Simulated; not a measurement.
All-electron atom: the uranium ion U2+ in [Rn] 5f3 6d1 (not the ground configuration). All-electron calculation, Dirac Kohn-Sham, BP86, spin-unpolarised, spherical densities, finite nucleus; open shells are shared between the two j in proportion to 2j + 1; Fermi nuclear charge, rms radius 5.8571 fm. Program: a radial shooting solver on a logarithmic mesh with Libxc functionals.

Unscreened Slater integrals over Kohn-Sham orbitals (hartree). Large and small components are both included.

integral,value
"F0(6d5/2,6d5/2)",0.32467
"F2(6d5/2,6d5/2)",0.17372
"F4(6d5/2,6d5/2)",0.11605
"F0(6d5/2,6d3/2)",0.33073
"F2(6d5/2,6d3/2)",0.17663
"G2(6d5/2,6d3/2)",0.17630
"G4(6d5/2,6d3/2)",0.11780
"F0(6d5/2,5f7/2)",0.39251
"F2(6d5/2,5f7/2)",0.14010
"F4(6d5/2,5f7/2)",0.077689
"G1(6d5/2,5f7/2)",0.095074
"G3(6d5/2,5f7/2)",0.068614
"G5(6d5/2,5f7/2)",0.050955
"F0(6d5/2,5f5/2)",0.39440
"F2(6d5/2,5f5/2)",0.13754
"F4(6d5/2,5f5/2)",0.075412
"G1(6d5/2,5f5/2)",0.089057
"G3(6d5/2,5f5/2)",0.065112
"G5(6d5/2,5f5/2)",0.048569
"F0(6d3/2,6d3/2)",0.33724
"F2(6d3/2,6d3/2)",0.18026
"F0(6d3/2,5f7/2)",0.40514
"F2(6d3/2,5f7/2)",0.14946
"G3(6d3/2,5f7/2)",0.076030
"G5(6d3/2,5f7/2)",0.056226
"F0(6d3/2,5f5/2)",0.40723
"F2(6d3/2,5f5/2)",0.14694
"G1(6d3/2,5f5/2)",0.10049
"G3(6d3/2,5f5/2)",0.072403
"F0(5f7/2,5f7/2)",0.62050
"F2(5f7/2,5f7/2)",0.30205
"F4(5f7/2,5f7/2)",0.19451
"F6(5f7/2,5f7/2)",0.14176
"F0(5f7/2,5f5/2)",0.62894
"F2(5f7/2,5f5/2)",0.30647
"F4(5f7/2,5f5/2)",0.19749
"G2(5f7/2,5f5/2)",0.30616
"G4(5f7/2,5f5/2)",0.19733
"G6(5f7/2,5f5/2)",0.14387
"F0(5f5/2,5f5/2)",0.63771
"F2(5f5/2,5f5/2)",0.31128
"F4(5f5/2,5f5/2)",0.20077

Timing: the calculation behind this took 0.24 s of wall time on one thread (processor not recorded).
